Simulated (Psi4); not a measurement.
C$_{6}$H$_{16}$NSi, charge +1, singlet, at a GFN2-xTB geometry (a state made from the parent by changing its charge); CCSD(T)/STO-3G in Psi4.

The Psi4 input:
```
memory 2 GB

molecule {
1 1
C     1.85016036    0.15275445   -1.53830907
C     1.18570532   -0.66137426   -0.43372708
C     2.17912250   -1.01257269    0.66435086
N     0.00239877    0.07577336    0.07168549
Si    0.07996878    1.20466011    1.30283793
C    -1.25109522   -0.29151950   -0.62876994
C    -1.90047098   -1.46938359    0.08974404
C    -2.22240120    0.87240290   -0.75807994
H     1.14475133    0.39315141   -2.32937202
H     2.66688671   -0.41529485   -1.97393857
H     2.25047107    1.08112412   -1.13669582
H     0.80402941   -1.59490161   -0.85620360
H     1.67101491   -1.43339755    1.52932948
H     2.87244641   -1.76064114    0.28815019
H     2.76665916   -0.14945785    0.96814951
H    -1.10762842    1.94874958    1.66226122
H     1.33828527    1.41594549    1.98548576
H    -0.95651973   -0.60103741   -1.63566481
H    -1.21569363   -2.30920528    0.17205928
H    -2.21202995   -1.17696478    1.09009438
H    -2.77587919   -1.79950592   -0.46169301
H    -2.72451172    1.08418402    0.18309408
H    -2.98948585    0.61312260   -1.48352182
H    -1.71527500    1.76663014   -1.11431718
}

set {
  basis sto-3g
  freeze_core true
  mp2_type conv
  scf_type pk
  puream true
  d_convergence 1e-8
}

energy('ccsd(t)')
print_variables()
```

Task: Predict the main parts of the log of this Psi4 run.

Result: 
```
   => Loading Basis Set <=

    Name: STO-3G
    Role: ORBITAL
    Keyword: BASIS

         ---------------------------------------------------------
                                   SCF
               by Justin Turney, Rob Parrish, Andy Simmonett
                          and Daniel G. A. Smith
                              RHF Reference
         ---------------------------------------------------------

  ==> Geometry <==

    Molecular point group: c1
    Full point group: C1

    Geometry (in Angstrom), charge = 1, multiplicity = 1:

       Center              X                  Y                   Z               Mass
    ------------   -----------------  -----------------  -----------------  -----------------
         C            1.848782912598     0.130565098565    -1.561817616423    12.000000000000
         C            1.184327872598    -0.683563611435    -0.457235626423    12.000000000000
         C            2.177745052598    -1.034762041435     0.640842313577    12.000000000000
         N            0.001021322598     0.053584008565     0.048176943577    14.003074004430
         SI           0.078591332598     1.182470758565     1.279329383577    27.976926534650
         C           -1.252472667402    -0.313708851435    -0.652278486423    12.000000000000
         C           -1.901848427402    -1.491572941435     0.066235493577    12.000000000000
         C           -2.223778647402     0.850213548565    -0.781588486423    12.000000000000
         H            1.143373882598     0.370962058565    -2.352880566423     1.007825032230
         H            2.665509262598    -0.437484201435    -1.997447116423     1.007825032230
         H            2.249093622598     1.058934768565    -1.160204366423     1.007825032230
         H            0.802651962598    -1.617090961435    -0.879712146423     1.007825032230
         H            1.669637462598    -1.455586901435     1.505820933577     1.007825032230
         H            2.871068962598    -1.782830491435     0.264641643577     1.007825032230
         H            2.765281712598    -0.171647201435     0.944640963577     1.007825032230
         H           -1.109005867402     1.926560228565     1.638752673577     1.007825032230
         H            1.336907822598     1.393756138565     1.961977213577     1.007825032230
         H           -0.957897177402    -0.623226761435    -1.659173356423     1.007825032230
         H           -1.217071077402    -2.331394631435     0.148550733577     1.007825032230
         H           -2.213407397402    -1.199154131435     1.066585833577     1.007825032230
         H           -2.777256637402    -1.821695271435    -0.485201556423     1.007825032230
         H           -2.725889167402     1.061994668565     0.159585533577     1.007825032230
         H           -2.990863297402     0.590933248565    -1.507030366423     1.007825032230
         H           -1.716652447402     1.744440788565    -1.137825726423     1.007825032230

  Running in c1 symmetry.

  Rotational constants: A =      0.06829  B =      0.04191  C =      0.03636 [cm^-1]
  Rotational constants: A =   2047.38631  B =   1256.36961  C =   1090.12631 [MHz]
  Nuclear repulsion =  493.775538687718836

  Charge       = 1
  Multiplicity = 1
  Electrons    = 72
  Nalpha       = 36
  Nbeta        = 36

  ==> Algorithm <==

  SCF Algorithm Type is PK.
  DIIS enabled.
  MOM disabled.
  Fractional occupation disabled.
  Guess Type is SAD.
  Energy threshold   = 1.00e-08
  Density threshold  = 1.00e-08
  Integral threshold = 1.00e-12

  ==> Primary Basis <==

  Basis Set: STO-3G
    Blend: STO-3G
    Number of shells: 42
    Number of basis functions: 60
    Number of Cartesian functions: 60
    Spherical Harmonics?: true
    Max angular momentum: 1

  ==> Integral Setup <==

  Using in-core PK algorithm.
   Calculation information:
      Number of atoms:                  24
      Number of AO shells:              42
      Number of primitives:            126
[...]
  @RHF Final Energy:  -572.96994286988115
    Total Energy =                       -572.9699428698811516
[...]
     4        -0.544300120960043    1.016e-02    0.019882    0.136187    0.136187    0.203337
     5        -0.544145855727814    2.250e-03    0.020281    0.138935    0.138935    0.205792
     6        -0.544030124603035    6.485e-04    0.020326    0.139246    0.139246    0.206048
     7        -0.543993895690619    2.242e-04    0.020333    0.139291    0.139291    0.206101
     8        -0.543995355631023    5.954e-05    0.020338    0.139325    0.139325    0.206128
     9        -0.543995752113699    1.319e-05    0.020339    0.139334    0.139334    0.206133
    10        -0.543995257846565    4.609e-06    0.020340    0.139335    0.139335    0.206132
    11        -0.543995254089724    1.510e-06    0.020340    0.139335    0.139335    0.206132
    12        -0.543995173415022    4.528e-07    0.020340    0.139335    0.139335    0.206132
    13        -0.543995198555588    1.344e-07    0.020340    0.139335    0.139335    0.206132
    14        -0.543995207440951    4.495e-08    0.020340    0.139335    0.139335    0.206132

    Iterations converged.

    Largest TIA Amplitudes:
             23   0        -0.1303014778
             18   0         0.0290499416
             10   0        -0.0272263542
             12   0        -0.0228882905
             16   0        -0.0119266183
              8   0        -0.0090420343
             11   2         0.0062648337
             19   0        -0.0059800537
             17   4         0.0049399274
              7   1         0.0049310494

    Largest TIjAb Amplitudes:
     23  23   0   0        -0.1433289077
     10  23   0   0        -0.0356286609
     23  10   0   0        -0.0356286609
     18  23   0   0         0.0330542288
     23  18   0   0         0.0330542288
     12  23   0   0        -0.0281186693
     23  12   0   0        -0.0281186693
      7   7   1   1        -0.0263745053
      5  23   1   0        -0.0236901090
     23   5   0   1        -0.0236901090

    SCF energy       (wfn)                    = -572.969942869881152
    Reference energy (file100)                = -572.969942869880470

    Opposite-spin MP2 correlation energy      =   -0.365282150011320
    Same-spin MP2 correlation energy          =   -0.053922367893962
    Singles MP2 correlation energy            =   -0.000000000000000
    MP2 correlation energy                    =   -0.419204517905282
      * MP2 total energy                      = -573.389147387785783

    Opposite-spin CCSD correlation energy     =   -0.498532340401431
    Same-spin CCSD correlation energy         =   -0.045462867039520
    Singles CCSD correlation energy           =    0.000000000000000
    CCSD correlation energy                   =   -0.543995207440951
      * CCSD total energy                     = -573.513938077321427

            **************************
            *                        *
            *        CCTRIPLES       *
            *                        *
            **************************

    Wave function   =    CCSD_T
    Reference wfn   =      RHF

    Nuclear Rep. energy (wfn)                =  493.775538687718836
    SCF energy          (wfn)                = -572.969942869881152
    Reference energy    (file100)            = -572.969942869880470
    CCSD energy         (file100)            =   -0.543995207440951
    Total CCSD energy   (file100)            = -573.513938077321427

    Number of ijk index combinations:             2600
    Approx. words needed per explicit thread:           55296
    Number of threads for explicit ijk threading:    1

    MKL num_threads set to 1 for explicit threading.

    (T) energy                                =   -0.008616505559949
      * CCSD(T) total energy                  = -573.522554582881412

  Variable Map:
  ----------------------------------------------------------------------------
[...]
  Array Variable Map:
  ----------------------------------------------------------------------------
[...]
[...]
```
